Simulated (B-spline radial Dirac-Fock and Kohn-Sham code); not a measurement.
# Atomic SCF run for Ra

ΔSCF core binding energies without Breit or QED terms, calculated with an atomic code on a B-spline grid. Keys: rel is the Hamiltonian (dirac, or spin-free x2c and nr, where L3 and M5 stand for the whole 2p and 3d shells), method is hf or an exchange,correlation pair (spin-unpolarised, also for the hole states), nuc the nuclear model, radius_factor scales its radius, rmax is the box in bohr, h the logarithmic mesh step, order the B-spline order, points the quadrature points per cell, c_factor scales the speed of light, and damp, ndamp, maxit and tol steer the iteration. The run stops when the commutator error falls below 10·tol·max(1, Z/10), or the numerical noise floor, and the energy has settled to about 1e-8 Ha; the virial ratio is −V/T.

Input (task.json):

```json
{"items": [{"Z": 88, "q": 0, "cfg": [[1, 0, 2], [2, 0, 2], [2, 1, 6], [3, 0, 2], [3, 1, 6], [3, 2, 10], [4, 0, 2], [4, 1, 6], [4, 2, 10], [4, 3, 14], [5, 0, 2], [5, 1, 6], [5, 2, 10], [6, 0, 2], [6, 1, 6], [7, 0, 2]], "A": 226, "rrms": 5.7211, "do": "settings", "holes": ["K", "L3", "M5"],
  "settings": [{"rel": "dirac", "method": "hf", "nuc": "fermi", "radius_factor": 1.0, "rmax": 45.0, "h": 0.3, "order": 8, "points": 10, "c_factor": 1.0, "maxit": 60, "damp": 0.0, "ndamp": 3, "tol": 1e-08}]}]}
```

Command: `python xray2_run.py task.json out`

Ground-state iterations:

```
iter   energy (Ha)        error
   1   -25026.53678621  2.94e+00
   2   -25027.76966634  1.51e-01
   3   -25027.85269561  9.71e-02
   4   -25027.88001018  6.28e-02
   5   -25027.89279357  4.28e-02
   6   -25027.90533656  4.88e-04
   7   -25027.90534092  7.59e-05
   8   -25027.90534120  1.84e-05
   9   -25027.90534122  1.67e-06
  10   -25027.90534122  4.13e-07
```

The ground state converged in 10 iterations, with total energy -25027.90534 Ha, virial ratio 1.83614 and highest orbital energy -4.52 eV. ΔSCF binding energies: K (1s) 104546.6 eV, L3 (2p3/2) 15502.0 eV, M5 (3d5/2) 3119.9 eV.
